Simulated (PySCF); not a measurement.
Mean harmonic wavenumber (cm⁻¹) of eight silicon and germanium compounds: PBE-D3(BJ) beside PBE0-D3(BJ), computed with PySCF for isolated molecules in the bases named; differences from unrounded values. The eight are the first of their class met in an unordered collection, after screening for sound electronic states; none was chosen by its value. Each level has its own optimised geometry.

```
molecule                                                  basis  PBE0-D3(BJ)
-----------------------------------------------------  --------  -----------
CH₄Cl₂OSi, SMILES CO[SiH](Cl)Cl                        def2-SVP         1156
C2H4ClFSi2, SMILES C#C[Si@H](F)[SiH2]Cl                def2-SVP          923
C3H4F2Si, SMILES C#CC(F)(F)[SiH3]                      def2-SVP         1022
C2H4ClNSi, SMILES Cl[Si@H]1C=NC1                       def2-SVP         1223
Ge(H)(F)(NH2)2 (FGeH5N2), SMILES [NH2][GeH]([NH2])[F]  def2-SVP         1304
CH6ClGeN, SMILES [CH3][Ge@H]([NH2])[Cl]                def2-SVP         1321
CH₄BrFOSi, SMILES F[SiH](Br)OC                         def2-SVP         1168
FH₆NOSi₂, SMILES N[Si@@](O)(F)[SiH3]                   def2-SVP         1115
```

Task: Estimate the PBE-D3(BJ) values and say how PBE-D3(BJ) differs from PBE0-D3(BJ) over the set. (The exact figures need the calculation; the answer reports its results.)

Result: 
```csv
molecule,PBE-D3(BJ),difference
"CH₄Cl₂OSi, SMILES CO[SiH](Cl)Cl",1114,-42
"C2H4ClFSi2, SMILES C#C[Si@H](F)[SiH2]Cl",890,-34
"C3H4F2Si, SMILES C#CC(F)(F)[SiH3]",980,-42
"C2H4ClNSi, SMILES Cl[Si@H]1C=NC1",1175,-48
"Ge(H)(F)(NH2)2 (FGeH5N2), SMILES [NH2][GeH]([NH2])[F]",1259,-45
"CH6ClGeN, SMILES [CH3][Ge@H]([NH2])[Cl]",1277,-44
"CH₄BrFOSi, SMILES F[SiH](Br)OC",1125,-43
"FH₆NOSi₂, SMILES N[Si@@](O)(F)[SiH3]",1077,-37
```
PBE-D3(BJ) lies below PBE0-D3(BJ) in 8 and above it in 0 of the eight; the mean signed difference is -42 and the largest -48 cm⁻¹.
